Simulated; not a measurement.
Results of a calculation; reference values are marked as such.
S2+, configuration [Ne] 3s2 3p2. Level of theory: Dirac Kohn-Sham, RPBE, spin-unpolarised, spherical densities, finite nucleus; open shells fill j = l - 1/2 first; Fermi nuclear charge, rms radius 3.2611 fm (a radial shooting solver on a logarithmic mesh with Libxc functionals).

Spin-orbit splittings of the eigenvalues, e(l+1/2) - e(l-1/2), with zeta = 2 splitting/(2l+1) and mean radii in bohr:

| shell | occ. | splitting (eV) | zeta (eV) | <r> j=l-1/2 | <r> j=l+1/2 |
|---|---|---|---|---|---|
| 2p | 6 | 1.266 | 0.8439 | 0.4399 | 0.4422 |
| 3p | 2 | 0.1138 | 0.07589 | 1.766 | 1.772 |

Run time: the calculation behind this took 0.09 s on one thread (processor not recorded).
